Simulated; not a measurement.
Results of a calculation; reference values are marked as such.
All-electron atom: Fl0.25+ in [Rn] 5f14 6d10 7s2 7p(1/2: 1.75, 3/2: 0) (fractional occupations, a model configuration). Code: a radial shooting solver on a logarithmic mesh with Libxc functionals. Model: Dirac Kohn-Sham, BLYP, spin-unpolarised, spherical densities, point nucleus.

Unscreened Slater integrals over Kohn-Sham orbitals (hartree). Large and small components are both included. Empty in this configuration: 7p3/2.

integral,value
"F0(7p1/2,7p1/2)",0.32672
"F0(7p1/2,6d5/2)",0.39103
"G3(7p1/2,6d5/2)",0.087324
"F0(7p1/2,7s1/2)",0.36150
"G1(7p1/2,7s1/2)",0.23334
"F0(7p1/2,6d3/2)",0.39669
"G1(7p1/2,6d3/2)",0.10343
"F0(7p1/2,7p3/2)",0.25794
"G2(7p1/2,7p3/2)",0.10748
"F0(6d5/2,6d5/2)",0.55960
"F2(6d5/2,6d5/2)",0.29621
"F4(6d5/2,6d5/2)",0.19841
"F0(6d5/2,7s1/2)",0.46289
"G2(6d5/2,7s1/2)",0.16935
"F0(6d5/2,6d3/2)",0.58023
"F2(6d5/2,6d3/2)",0.30663
"G2(6d5/2,6d3/2)",0.30461
"G4(6d5/2,6d3/2)",0.20462
"F0(6d5/2,7p3/2)",0.28202
"F2(6d5/2,7p3/2)",0.080168
"G1(6d5/2,7p3/2)",0.033667
"G3(6d5/2,7p3/2)",0.026180
"F0(7s1/2,7s1/2)",0.41231
"F0(7s1/2,6d3/2)",0.47280
"G2(7s1/2,6d3/2)",0.14871
"F0(7s1/2,7p3/2)",0.27223
"G1(7s1/2,7p3/2)",0.096953
"F0(6d3/2,6d3/2)",0.60365
"F2(6d3/2,6d3/2)",0.32123
"F0(6d3/2,7p3/2)",0.28394
"F2(6d3/2,7p3/2)",0.073480
"G1(6d3/2,7p3/2)",0.024208
"G3(6d3/2,7p3/2)",0.020263
"F0(7p3/2,7p3/2)",0.22210
"F2(7p3/2,7p3/2)",0.11617

The calculation behind this needed 0.19 s (wall time) on one thread (processor not recorded).
